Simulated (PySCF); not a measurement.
PySCF input for F₄S, SMILES FS(F)(F)F (connectivity only; charge and spin as stated), charge +1, multiplicity 2, CAM-B3LYP/def2-TZVP. Geometry: PBE0-D3(BJ)/def2-SVP. The multiplicity is an assumed one; other spin states were not compared.

```python
import numpy as np
from pyscf import gto, scf, dft, lo
from pyscf.data import radii
from pyscf.prop.polarizability import uks as pol

mol = gto.M(
    atom='''
    F     1.19433460   -0.00000000    0.70718212
    S     0.00000000    0.00000000   -0.24027545
    F    -0.00000001   -1.56516240   -0.49360395
    F    -0.00000001    1.56516239   -0.49360395
    F    -1.19433460   -0.00000000    0.70718213
    ''',
    basis='def2-TZVP',
    charge=1,
    spin=1,
    max_memory=1600,
    verbose=4,
)
mf = dft.UKS(mol, xc='cam-b3lyp').density_fit(auxbasis='def2-universal-jkfit')
mf.grids.level = 3
mf.conv_tol = 1e-10
mf.max_cycle = 100
mf.kernel()
fine, coarse = mf.grids, dft.Grids(mol).set(level=1).build(with_non0tab=True)
for _ in range(3):  # follow internal instabilities
    mf.grids = coarse
    mo, _, stable, _ = mf.stability(return_status=True, nroots=4)
    mf.grids = fine
    if stable:
        break
    mf.kernel(mf.make_rdm1(mo, mf.mo_occ))
mf.analyze()

# [left out here: the lines that compute and print the populations, bond orders and multipoles]
```

It prints:

```
[...]
spin_pop of  1 S 3dz^2     0.00909
spin_pop of  1 S 3dxz      0.00001
spin_pop of  1 S 3dx2-y2    0.00352
spin_pop of  1 S 4dxy      0.00003
spin_pop of  1 S 4dyz      0.00013
spin_pop of  1 S 4dz^2     0.00099
spin_pop of  1 S 4dxz     -0.00005
spin_pop of  1 S 4dx2-y2    0.00160
spin_pop of  1 S 4f-3     -0.00002
spin_pop of  1 S 4f-2     -0.00000
spin_pop of  1 S 4f-1     -0.00004
spin_pop of  1 S 4f+0     -0.00020
spin_pop of  1 S 4f+1     -0.00014
spin_pop of  1 S 4f+2      0.00076
spin_pop of  1 S 4f+3     -0.00010
spin_pop of  2 F 1s       -0.00000
spin_pop of  2 F 2s        0.00489
spin_pop of  2 F 3s        0.00079
spin_pop of  2 F 4s        0.00002
spin_pop of  2 F 5s        0.00005
spin_pop of  2 F 2px      -0.00244
spin_pop of  2 F 2py       0.19915
spin_pop of  2 F 2pz       0.03078
spin_pop of  2 F 3px       0.00010
spin_pop of  2 F 3py       0.00051
spin_pop of  2 F 3pz       0.00031
spin_pop of  2 F 4px      -0.00002
spin_pop of  2 F 4py       0.00054
spin_pop of  2 F 4pz      -0.00001
spin_pop of  2 F 3dxy      0.00004
spin_pop of  2 F 3dyz      0.00006
spin_pop of  2 F 3dz^2     0.00004
spin_pop of  2 F 3dxz     -0.00001
spin_pop of  2 F 3dx2-y2    0.00016
spin_pop of  2 F 4dxy     -0.00002
spin_pop of  2 F 4dyz     -0.00001
spin_pop of  2 F 4dz^2     0.00001
spin_pop of  2 F 4dxz      0.00000
spin_pop of  2 F 4dx2-y2    0.00001
spin_pop of  2 F 4f-3      0.00004
spin_pop of  2 F 4f-2     -0.00000
spin_pop of  2 F 4f-1      0.00001
spin_pop of  2 F 4f+0      0.00001
spin_pop of  2 F 4f+1      0.00000
spin_pop of  2 F 4f+2      0.00001
spin_pop of  2 F 4f+3      0.00002
spin_pop of  3 F 1s       -0.00000
spin_pop of  3 F 2s        0.00489
spin_pop of  3 F 3s        0.00079
spin_pop of  3 F 4s        0.00002
spin_pop of  3 F 5s        0.00005
spin_pop of  3 F 2px      -0.00244
spin_pop of  3 F 2py       0.19915
spin_pop of  3 F 2pz       0.03078
spin_pop of  3 F 3px       0.00010
spin_pop of  3 F 3py       0.00051
spin_pop of  3 F 3pz       0.00031
spin_pop of  3 F 4px      -0.00002
spin_pop of  3 F 4py       0.00054
spin_pop of  3 F 4pz      -0.00001
spin_pop of  3 F 3dxy      0.00004
spin_pop of  3 F 3dyz      0.00006
spin_pop of  3 F 3dz^2     0.00004
spin_pop of  3 F 3dxz     -0.00001
spin_pop of  3 F 3dx2-y2    0.00016
spin_pop of  3 F 4dxy     -0.00002
spin_pop of  3 F 4dyz     -0.00001
spin_pop of  3 F 4dz^2     0.00001
spin_pop of  3 F 4dxz      0.00000
spin_pop of  3 F 4dx2-y2    0.00001
spin_pop of  3 F 4f-3      0.00004
spin_pop of  3 F 4f-2     -0.00000
spin_pop of  3 F 4f-1      0.00001
spin_pop of  3 F 4f+0      0.00001
spin_pop of  3 F 4f+1      0.00000
spin_pop of  3 F 4f+2      0.00001
spin_pop of  3 F 4f+3      0.00002
spin_pop of  4 F 1s       -0.00000
spin_pop of  4 F 2s        0.00033
spin_pop of  4 F 3s        0.00064
spin_pop of  4 F 4s        0.00005
spin_pop of  4 F 5s        0.00000
spin_pop of  4 F 2px      -0.00140
spin_pop of  4 F 2py      -0.00175
spin_pop of  4 F 2pz       0.02782
spin_pop of  4 F 3px       0.00026
spin_pop of  4 F 3py      -0.00026
spin_pop of  4 F 3pz       0.00057
spin_pop of  4 F 4px       0.00003
spin_pop of  4 F 4py      -0.00000
spin_pop of  4 F 4pz      -0.00003
spin_pop of  4 F 3dxy     -0.00001
spin_pop of  4 F 3dyz      0.00001
spin_pop of  4 F 3dz^2    -0.00005
spin_pop of  4 F 3dxz     -0.00001
spin_pop of  4 F 3dx2-y2    0.00001
spin_pop of  4 F 4dxy     -0.00001
spin_pop of  4 F 4dyz     -0.00000
spin_pop of  4 F 4dz^2    -0.00001
spin_pop of  4 F 4dxz      0.00000
spin_pop of  4 F 4dx2-y2    0.00002
spin_pop of  4 F 4f-3     -0.00000
spin_pop of  4 F 4f-2      0.00000
spin_pop of  4 F 4f-1      0.00000
spin_pop of  4 F 4f+0      0.00000
spin_pop of  4 F 4f+1      0.00000
spin_pop of  4 F 4f+2     -0.00000
spin_pop of  4 F 4f+3      0.00000
 ** Mulliken Spin Density (per atom)  **
spin density of  0 F =      0.02621
spin density of  1 S =      0.47745
spin density of  2 F =      0.23507
spin density of  3 F =      0.23507
spin density of  4 F =      0.02621
 ** Mulliken pop alpha/beta on meta-lowdin orthogonal AOs **
 ** Mulliken pop       alpha | beta **
pop of  0 F 1s        0.99998 | 0.99998
pop of  0 F 2s        0.94002 | 0.93969
pop of  0 F 3s        0.00261 | 0.00196
pop of  0 F 4s        0.00051 | 0.00046
pop of  0 F 5s        0.00004 | 0.00004
pop of  0 F 2px       0.84088 | 0.84228
pop of  0 F 2py       0.96352 | 0.96528
pop of  0 F 2pz       0.88549 | 0.85767
pop of  0 F 3px       0.00149 | 0.00122
pop of  0 F 3py       0.00147 | 0.00173
pop of  0 F 3pz       0.00165 | 0.00107
pop of  0 F 4px       0.00079 | 0.00076
pop of  0 F 4py       0.00014 | 0.00014
pop of  0 F 4pz       0.00054 | 0.00056
pop of  0 F 3dxy      0.00141 | 0.00143
pop of  0 F 3dyz      0.00088 | 0.00087
pop of  0 F 3dz^2     0.00168 | 0.00173
pop of  0 F 3dxz      0.00357 | 0.00358
pop of  0 F 3dx2-y2    0.00205 | 0.00203
pop of  0 F 4dxy      0.00025 | 0.00026
pop of  0 F 4dyz      0.00016 | 0.00016
pop of  0 F 4dz^2     0.00028 | 0.00029
pop of  0 F 4dxz      0.00059 | 0.00059
pop of  0 F 4dx2-y2    0.00036 | 0.00034
pop of  0 F 4f-3      0.00004 | 0.00004
pop of  0 F 4f-2      0.00007 | 0.00007
pop of  0 F 4f-1      0.00001 | 0.00001
pop of  0 F 4f+0      0.00005 | 0.00005
pop of  0 F 4f+1      0.00012 | 0.00012
pop of  0 F 4f+2      0.00013 | 0.00013
pop of  0 F 4f+3      0.00006 | 0.00006
pop of  1 S 1s        0.99999 | 0.99999
pop of  1 S 2s        0.99986 | 0.99982
pop of  1 S 3s        0.78852 | 0.55689
pop of  1 S 4s        0.00992 | 0.00823
pop of  1 S 5s        0.00018 | 0.00018
pop of  1 S 2px       0.99992 | 0.99993
pop of  1 S 2py       0.99993 | 0.99994
pop of  1 S 2pz       0.99995 | 0.99993
pop of  1 S 3px       0.31965 | 0.31411
pop of  1 S 3py       0.33821 | 0.36738
pop of  1 S 3pz       0.58555 | 0.33357
pop of  1 S 4px       0.01166 | 0.01133
pop of  1 S 4py       0.01154 | 0.01305
pop of  1 S 4pz       0.01389 | 0.00964
pop of  1 S 5px       0.00321 | 0.00320
pop of  1 S 5py       0.00183 | 0.00177
pop of  1 S 5pz       0.00200 | 0.00192
pop of  1 S 6px       0.00016 | 0.00014
pop of  1 S 6py       0.00008 | 0.00007
pop of  1 S 6pz       0.00022 | 0.00013
pop of  1 S 3dxy      0.01806 | 0.01842
pop of  1 S 3dyz      0.01564 | 0.01846
pop of  1 S 3dz^2     0.02323 | 0.01414
pop of  1 S 3dxz      0.01134 | 0.01132
pop of  1 S 3dx2-y2    0.01864 | 0.01512
pop of  1 S 4dxy      0.00127 | 0.00124
pop of  1 S 4dyz      0.00132 | 0.00119
pop of  1 S 4dz^2     0.00231 | 0.00132
pop of  1 S 4dxz      0.00283 | 0.00289
pop of  1 S 4dx2-y2    0.00768 | 0.00608
pop of  1 S 4f-3      0.00101 | 0.00103
pop of  1 S 4f-2      0.00101 | 0.00101
pop of  1 S 4f-1      0.00069 | 0.00073
pop of  1 S 4f+0      0.00062 | 0.00082
pop of  1 S 4f+1      0.00072 | 0.00086
pop of  1 S 4f+2      0.00193 | 0.00117
pop of  1 S 4f+3      0.00131 | 0.00142
pop of  2 F 1s        0.99998 | 0.99998
pop of  2 F 2s        0.95397 | 0.94908
pop of  2 F 3s        0.00319 | 0.00241
pop of  2 F 4s        0.00045 | 0.00043
pop of  2 F 5s        0.00008 | 0.00003
pop of  2 F 2px       0.95351 | 0.95595
pop of  2 F 2py       0.86369 | 0.66454
pop of  2 F 2pz       0.96199 | 0.93120
pop of  2 F 3px       0.00110 | 0.00100
pop of  2 F 3py       0.00131 | 0.00079
pop of  2 F 3pz       0.00126 | 0.00095
pop of  2 F 4px       0.00009 | 0.00011
pop of  2 F 4py       0.00145 | 0.00091
pop of  2 F 4pz       0.00010 | 0.00012
pop of  2 F 3dxy      0.00171 | 0.00167
pop of  2 F 3dyz      0.00190 | 0.00183
pop of  2 F 3dz^2     0.00095 | 0.00091
pop of  2 F 3dxz      0.00006 | 0.00006
pop of  2 F 3dx2-y2    0.00275 | 0.00259
pop of  2 F 4dxy      0.00030 | 0.00032
pop of  2 F 4dyz      0.00033 | 0.00033
pop of  2 F 4dz^2     0.00018 | 0.00017
pop of  2 F 4dxz      0.00001 | 0.00001
pop of  2 F 4dx2-y2    0.00048 | 0.00047
pop of  2 F 4f-3      0.00012 | 0.00009
pop of  2 F 4f-2      0.00001 | 0.00001
pop of  2 F 4f-1      0.00007 | 0.00006
pop of  2 F 4f+0      0.00004 | 0.00003
pop of  2 F 4f+1      0.00000 | 0.00000
pop of  2 F 4f+2      0.00006 | 0.00005
pop of  2 F 4f+3      0.00008 | 0.00006
pop of  3 F 1s        0.99998 | 0.99998
pop of  3 F 2s        0.95397 | 0.94908
pop of  3 F 3s        0.00319 | 0.00241
pop of  3 F 4s        0.00045 | 0.00043
pop of  3 F 5s        0.00008 | 0.00003
pop of  3 F 2px       0.95351 | 0.95595
pop of  3 F 2py       0.86369 | 0.66454
pop of  3 F 2pz       0.96199 | 0.93120
pop of  3 F 3px       0.00110 | 0.00100
pop of  3 F 3py       0.00131 | 0.00079
pop of  3 F 3pz       0.00126 | 0.00095
pop of  3 F 4px       0.00009 | 0.00011
pop of  3 F 4py       0.00145 | 0.00091
pop of  3 F 4pz       0.00010 | 0.00012
pop of  3 F 3dxy      0.00171 | 0.00167
pop of  3 F 3dyz      0.00190 | 0.00183
pop of  3 F 3dz^2     0.00095 | 0.00091
pop of  3 F 3dxz      0.00006 | 0.00006
pop of  3 F 3dx2-y2    0.00275 | 0.00259
pop of  3 F 4dxy      0.00030 | 0.00032
pop of  3 F 4dyz      0.00033 | 0.00033
pop of  3 F 4dz^2     0.00018 | 0.00017
pop of  3 F 4dxz      0.00001 | 0.00001
pop of  3 F 4dx2-y2    0.00048 | 0.00047
pop of  3 F 4f-3      0.00012 | 0.00009
pop of  3 F 4f-2      0.00001 | 0.00001
pop of  3 F 4f-1      0.00007 | 0.00006
pop of  3 F 4f+0      0.00004 | 0.00003
pop of  3 F 4f+1      0.00000 | 0.00000
pop of  3 F 4f+2      0.00006 | 0.00005
pop of  3 F 4f+3      0.00008 | 0.00006
pop of  4 F 1s        0.99998 | 0.99998
pop of  4 F 2s        0.94002 | 0.93969
pop of  4 F 3s        0.00261 | 0.00196
pop of  4 F 4s        0.00051 | 0.00046
pop of  4 F 5s        0.00004 | 0.00004
pop of  4 F 2px       0.84088 | 0.84228
pop of  4 F 2py       0.96352 | 0.96528
pop of  4 F 2pz       0.88549 | 0.85767
pop of  4 F 3px       0.00149 | 0.00122
pop of  4 F 3py       0.00147 | 0.00173
pop of  4 F 3pz       0.00165 | 0.00107
pop of  4 F 4px       0.00079 | 0.00076
pop of  4 F 4py       0.00014 | 0.00014
pop of  4 F 4pz       0.00054 | 0.00056
pop of  4 F 3dxy      0.00141 | 0.00143
pop of  4 F 3dyz      0.00088 | 0.00087
pop of  4 F 3dz^2     0.00168 | 0.00173
pop of  4 F 3dxz      0.00357 | 0.00358
pop of  4 F 3dx2-y2    0.00205 | 0.00203
pop of  4 F 4dxy      0.00025 | 0.00026
pop of  4 F 4dyz      0.00016 | 0.00016
pop of  4 F 4dz^2     0.00028 | 0.00029
pop of  4 F 4dxz      0.00059 | 0.00059
pop of  4 F 4dx2-y2    0.00036 | 0.00034
pop of  4 F 4f-3      0.00004 | 0.00004
pop of  4 F 4f-2      0.00007 | 0.00007
pop of  4 F 4f-1      0.00001 | 0.00001
pop of  4 F 4f+0      0.00005 | 0.00005
pop of  4 F 4f+1      0.00012 | 0.00012
pop of  4 F 4f+2      0.00013 | 0.00013
pop of  4 F 4f+3      0.00006 | 0.00006
In total            26.00000 | 25.00000
 [note: PySCF takes these on meta-Lowdin orbitals]
 ** Mulliken atomic charges   ( Nelec_alpha | Nelec_beta ) **
charge of  0F =     -0.27544  (     4.65082      4.62462 )
charge of  1S =      2.08569  (     7.19588      6.71843 )
charge of  2F =     -0.26741  (     4.75124      4.51617 )
charge of  3F =     -0.26741  (     4.75124      4.51617 )
charge of  4F =     -0.27544  (     4.65082      4.62462 )

WARN: System has nonzero charge 1; the dipole moment is origin-dependent.
Location of origin: [0. 0. 0.]

Dipole moment(X, Y, Z, Debye):  0.00000,  0.00000, -0.86363
Mulliken charges [-0.0194  1.1182 -0.0397 -0.0397 -0.0194] spin [0.0251 0.4896 0.2301 0.2301 0.0251]
lowdin charges [0.0961 0.7412 0.0333 0.0333 0.0961] spin [0.0293 0.4788 0.2313 0.2313 0.0293]
meta_lowdin charges [-0.2754  2.0857 -0.2674 -0.2674 -0.2754] spin [0.0262 0.4775 0.2351 0.2351 0.0262]
bond order F1-S2: Mayer 1.270, Wiberg (Lowdin) 1.737
bond order S2-F3: Mayer 1.178, Wiberg (Lowdin) 1.685
bond order S2-F4: Mayer 1.178, Wiberg (Lowdin) 1.685
bond order S2-F5: Mayer 1.270, Wiberg (Lowdin) 1.737
dipole / D [ 0.      0.     -0.8636] traceless quadrupole (Buckingham) / D A [[ 0.4555  0.      0.    ]
 [ 0.     -0.5754 -0.    ]
 [ 0.     -0.      0.1199]]
ESP charges [ 0.0303  0.9547 -0.0076 -0.0076  0.0303]
Isotropic polarizability 22.5531007101
Polarizability anisotropy 10.1930501286
```

The run converged.
